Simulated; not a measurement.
Species: Rf+. Configuration: [Rn] 5f14 6d1 7s2.

Calculated with a radial shooting solver on a logarithmic mesh with Libxc functionals: scalar-relativistic Kohn-Sham, LDA (Slater exchange, Perdew-Wang correlation), spin-unpolarised, spherical densities, finite nucleus; Fermi nuclear charge, rms radius 5.95 fm (estimated from 0.836 A^(1/3) + 0.57 fm).

Energy parts (eV):
| part | energy |
|---|---|
| total | -1046072.47 |
| kinetic | 1307784.52 |
| electron-nucleus | -2719164.15 |
| Hartree | 380935.73 |
| exchange-correlation | -15628.58 |

Orbitals (lengths in bohr, moments of r in powers of bohr):
| orbital | occ. | eigenvalue (eV) | <r^4> |
|---|---|---|---|
| 1s | 2 | -157541.0 | 9.885e-08 |
| 2s | 2 | -30966.38 | 0.00001265 |
| 2p | 6 | -24415.68 | 0.00001338 |
| 3s | 2 | -8120.721 | 0.0004457 |
| 3p | 6 | -6350.559 | 0.0005954 |
| 3d | 10 | -5098.041 | 0.0004699 |
| 4s | 2 | -2218.180 | 0.008508 |
| 4p | 6 | -1643.109 | 0.01278 |
| 4d | 10 | -1166.067 | 0.01559 |
| 4f | 14 | -695.9196 | 0.01513 |
| 5s | 2 | -532.3224 | 0.1322 |
| 5p | 6 | -344.8216 | 0.2309 |
| 5d | 10 | -177.9034 | 0.4319 |
| 5f | 14 | -26.0867 | 2.283 |
| 6s | 2 | -85.9396 | 3.027 |
| 6p | 6 | -42.0430 | 8.545 |
| 6d | 1 | -9.6898 | 87.49 |
| 6f | 0 | -1.0041 | 63760 |
| 7s | 2 | -12.7472 | 153.9 |
| 7p | 0 | -6.4812 | 601.3 |

The highest occupied level is 6d at -9.690 eV. The electron density at the nucleus is 1.941e+07 e/bohr^3 (large components only). Summed over all electrons, <r^2> = 71.18 bohr^2, which gives a Langevin (diamagnetic) susceptibility term of -56.4 x 10^-6 cm^3/mol. The density falls to 0.001 e/bohr^3 at r = 4.54 bohr. For comparison, the ionisation energy in NIST's Atomic Spectra Database is 14.35 eV (theoretical). In exact Kohn-Sham theory the highest level is minus the ionisation energy, but local and semilocal functionals leave it too shallow, through self-interaction and a potential that decays too fast; potentials with the right tail come closer.

Beside tabulated values, note that spin-unpolarised runs miss the spin-polarisation part of the exchange energy of open shells, and scalar-relativistic runs lack spin-orbit coupling.

Timing: the calculation behind this took 5.4 s (wall time) on one thread (processor not recorded).
